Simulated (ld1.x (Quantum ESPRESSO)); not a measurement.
## PBE ultrasoft dataset for potassium (K), scalar-relativistic all-electron reference.

The input file (ld1.x (Quantum ESPRESSO) 7.5):

```
&input
   title='K', zed=19., rel=1, dft='PBE', iswitch=3,
   config='[Ar] 3d0 4s0 4p0',
   nld=3, rlderiv=4.25, eminld=-4.0, emaxld=5.0, deld=0.02
 /
 &inputp
   pseudotype=3, tm=.true., lloc=-1, rcloc=2.40,
   nlcc=.true., new_core_ps=.true., rcore=1.55,
   which_augfun='PSQ', rmatch_augfun=2.35,
   file_pseudopw='K.UPF', file_wfcaegen='ae.wfc', file_wfcncgen='nc.wfc', file_beta='beta', file_chi='chi', file_wfcusgen='us.wfc'
 /
6
4S  1  0   0.00   0.00  2.30  3.05  0.0
4S  1  0   0.00   0.85  2.30  3.05  0.0
3P  2  1   6.00   0.00  2.20  2.65  0.0
4P  3  1   0.00   0.00  2.20  2.65  0.0
3D  3  2   0.00   0.00  3.05  3.90  0.0
3D  3  2   0.00   1.25  3.05  3.90  0.0
 &test
   configts(1)='3p6 3d0 4s0 4p0'
 /
```

Command:

```bash
ld1.x < K.in > K.out
```

Output (shortened: banner, matrices, multipoles, cross overlaps and the repeated all-electron block are left out):

```
Program LD1 v.7.5
     --------------------------- All-electron run ----------------------------

     K
     scalar relativistic calculation

     atomic number is 19.00
     dft =PBE   lsd =0 sic =0 latt =0  beta=0.20 tr2=1.0E-14
     Exchange-correlation= PBE
                           (   1   4   3   4   0   0   0)
     mesh =1165 r(mesh) = 100.03909 a.u. xmin = -7.00 dx = 0.01250
     1 Ry =  13.60569312 eV, c = 137.03599908

     n l     nl                  e(Ry)          e(Ha)          e(eV)
     1 0     1S 1( 2.00)      -259.3348      -129.6674     -3528.4300
     2 0     2S 1( 2.00)       -26.4279       -13.2140      -359.5705
     2 1     2P 1( 6.00)       -21.0415       -10.5207      -286.2842
     3 0     3S 1( 2.00)        -3.0467        -1.5233       -41.4523
     3 1     3P 1( 6.00)        -1.8290        -0.9145       -24.8841
     3 2     3D 1( 0.00)        -0.2800        -0.1400        -3.8099
     4 0     4S 1( 0.00)        -0.4568        -0.2284        -6.2149
     4 1     4P 1( 0.00)        -0.2757        -0.1379        -3.7514

     final scf error:  6.2E-15 reached in  24 iterations

     Etot =   -1203.858303 Ry,    -601.929152 Ha,  -16379.326636 eV

     Ekin =    1211.090773 Ry,     605.545387 Ha,   16477.729406 eV
     Encl =   -2857.000917 Ry,   -1428.500459 Ha,  -38871.477736 eV
     Eh   =     508.549476 Ry,     254.274738 Ha,    6919.168105 eV
     Exc  =     -66.497635 Ry,     -33.248817 Ha,    -904.746412 eV

     normalization and overlap integrals

     s(1S/1S) =  1.000000  <r> =   0.0811  <r2> =    0.0088  r(max) =   0.0533
     s(2S/2S) =  1.000000  <r> =   0.3876  <r2> =    0.1781  r(max) =   0.3184
     s(2P/2P) =  1.000000  <r> =   0.3505  <r2> =    0.1524  r(max) =   0.2640
     s(3S/3S) =  1.000000  <r> =   1.2667  <r2> =    1.8574  r(max) =   1.0839
     s(3P/3P) =  1.000000  <r> =   1.4265  <r2> =    2.4137  r(max) =   1.1538
     s(3D/3D) =  1.000000  <r> =   3.0140  <r2> =   12.1131  r(max) =   1.7648
     s(4S/4S) =  1.000000  <r> =   4.0467  <r2> =   18.6473  r(max) =   3.5098
     s(4P/4P) =  1.000000  <r> =   5.2040  <r2> =   31.2087  r(max) =   4.3408

     ------------------------ End of All-electron run ------------------------

     --------------------- Generating US pseudopotential ---------------------

      Generating local potential from pseudized AE potential:
      Matching radius rcloc =   2.4000

      Local pseudo, rcloc= 2.412 Estimated cut-off energy=     4.04 Ry

      Computing core charge for nlcc:

       r > 1.56 : true rho core
      Core charge pseudized with two Bessel functions
      Integrated core pseudo-charge :   2.73
      Wfc-us  4S rcutus= 3.021  Estimated cut-off energy=    13.23 Ry
      Wfc-us  4S rcutus= 3.021  Estimated cut-off energy=     6.62 Ry
      Wfc-us  3P rcutus= 2.666  Estimated cut-off energy=    12.02 Ry
      Wfc-us  4P rcutus= 2.666  Estimated cut-off energy=    22.99 Ry
      Wfc-us  3D rcutus= 3.879  Estimated cut-off energy=     7.63 Ry
      Wfc-us  3D rcutus= 3.879  Estimated cut-off energy=     8.58 Ry

     Q pseudized with Bessel functions
     Expected ecutrho=      69.6587 due to l1=  2   l2=  2

     ------------------- End of pseudopotential generation -------------------

     Computing logarithmic derivative in   4.26026

       Warning: n=1, l=0 expected 0 nodes, found 1
       Setting wfc to zero for this iteration
       (This warning will only be printed once per wavefunction)

       Zero norm: self consistency problem; state:  3 (l=  0, j=0.0)
     Computing logarithmic derivative in   4.26026
     Computing the partial wave expansion
     R is outside the sphere for l=    0 j= 0.00
     R is outside the sphere for l=    0 j= 0.00
     R is outside the sphere for l=    1 j= 0.00
     R is outside the sphere for l=    1 j= 0.00
     R is outside the sphere for l=    2 j= 0.00
     R is outside the sphere for l=    2 j= 0.00

     ---------------------- Testing the pseudopotential ----------------------

     K
     scalar relativistic calculation

     atomic number is 19.00   valence charge is  7.00
     dft =PBE   lsd =0 sic =0 latt =0  beta=0.20 tr2=1.0E-14
     mesh =1165 r(mesh) = 100.03909 xmin = -7.00 dx = 0.01250

     n l     nl             e AE (Ry)        e PS (Ry)    De AE-PS (Ry)
     2 1     3P   1( 6.00)       -1.82895       -1.82895       -0.00000
     3 2     3D   1( 0.00)       -0.28002       -0.28002        0.00000
     1 0     4S   1( 0.00)       -0.45678       -0.45678        0.00000
     3 1     4P   1( 0.00)       -0.27572       -0.27572       -0.00000

     eps = 4.8E-16  iter =  3

     Etot =   -1203.858303 Ry,    -601.929152 Ha,  -16379.326636 eV
     Etotps =   -35.763726 Ry,     -17.881863 Ha,    -486.590281 eV

     Ekin =       6.282589 Ry,       3.141295 Ha,      85.478984 eV
     Encl =     -59.142596 Ry,     -29.571298 Ha,    -804.676012 eV
     Ehrt =      23.306988 Ry,      11.653494 Ha,     317.107723 eV
     Ecxc =      -9.687503 Ry,      -4.843751 Ha,    -131.805190 eV
     (Ecc =      -2.516024 Ry,      -1.258012 Ha,     -34.232257 eV)
     Epseu=       3.476796 Ry,       1.738398 Ha,      47.304214 eV

     ---------------------- End of pseudopotential test ----------------------
```

The ghost test of this file was not conclusive. Its overlap operator is not positive definite in a basis up to 400 Ry (lowest eigenvalue s -36.57), so the file is unfit for use: the generalised eigenproblem breaks down once the basis is large enough, and its test numbers describe a broken file.

Generation and configuration tests took about 0.88 s on one core of a shared server CPU.

Transferability test of the new file with ld1.x, input:

```
&input
   title='K', zed=19., rel=1, dft='PBE', iswitch=2,
   config='[Ar] 3d0 4s0 4p0'
 /
 &test
   file_pseudo='K.UPF', nconf=7,
   configts(1)='3p6 3d0 4s0 4p0',
   configts(2)='3p6 3d0 4s1 4p0',
   configts(3)='3p6 3d0 4s0.5 4p0',
   configts(4)='3p6 3d0 4s0 4p1',
   configts(5)='3p6 3d0.5 4s0.5 4p0',
   configts(6)='3p5 3d0 4s1 4p0',
   configts(7)='3p6 3d1 4s0 4p0'
 /
```

```bash
ld1.x < K.test.in > K.test.out
```

Pseudopotential blocks of its output, shortened (energy terms left out; the distinct warnings before each block abridged to one line each):

```
     Warning: n=1, l=0 expected 0 nodes, found 1
     ---------------------- Testing the pseudopotential ----------------------

     n l     nl             e AE (Ry)        e PS (Ry)    De AE-PS (Ry)
     2 1     3P   1( 6.00)       -1.82895       -1.82895       -0.00000
     3 2     3D   1( 0.00)       -0.28002       -0.28002        0.00000
     1 0     4S   1( 0.00)       -0.45678       -0.45678        0.00000
     3 1     4P   1( 0.00)       -0.27572       -0.27572       -0.00000

     eps = 4.8E-16  iter =  3

     Etot =   -1203.858303 Ry,    -601.929152 Ha,  -16379.326636 eV
     Etotps =   -35.763726 Ry,     -17.881863 Ha,    -486.590281 eV

     ---------------------- End of pseudopotential test ----------------------
```

The test run then stopped with an error in chargeps: “negative rho”.
